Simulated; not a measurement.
Born–Oppenheimer molecular dynamics of BCl₂H₃O (7 atoms, charge 0, multiplicity 1). It starts at the highest image of a converged band. Of that band: Neighbouring images differ by up to 1.7 eV, so the band resolves the path poorly. A vibrational analysis at the climbing image gives one clearly imaginary mode, 1445i cm⁻¹: a first-order saddle point.

Computed with RKS B3LYP-D4/def2-SVP.

| Property | Result |
| --- | --- |
| ensemble | NVE (velocity Verlet) |
| time step | 0.5 fs |
| steps asked | 200 |
| starting velocities drawn for | 300 K |
| seed | 8218 |

First frame:

```xyz
7
Properties=species:S:1:pos:R:3
B 0.020 -0.321 -0.040
H 0.043 0.202 1.228
Cl 1.416 0.350 -0.934
Cl -1.641 -0.073 -0.705
O 0.247 -1.760 0.452
H -0.584 -2.256 0.367
H 0.133 -0.829 1.311
```

(1) How far do the bonds stretch over the last three quarters of this one trajectory? (Pairs bonded in most of those frames.)

Results:

(1) 
```tsv
bond	mean (Å)	spread (Å)	shortest	longest
B1–H2	1.201	0.029	1.15	1.25
B1–Cl3	1.787	0.049	1.71	1.85
B1–Cl4	1.810	0.087	1.63	1.92
O5–H6	0.976	0.032	0.91	1.03
O5–H7	0.982	0.039	0.91	1.07
```

Mean temperature of the second half: 948 K. The conserved energy stayed within 0.32 meV per atom of its start (net change 0.0079 meV per atom), so the integration is sound. The kinetic energy rose, since the run started high on the potential surface and went downhill. It ends in pieces (BCl2H + H2O), so much of that is their flight and rotation, not heat. A run of 0.1 ps of so small a system gives no equilibrium averages. The orbitals stay closed-shell, which can raise the energy where a bond breaks towards radicals; this wasn't checked here.

Time of the run: 6.5 min on 1 thread of AMD EPYC 9B14 (Zen 4), on a shared host, peak memory 0.17 GiB.
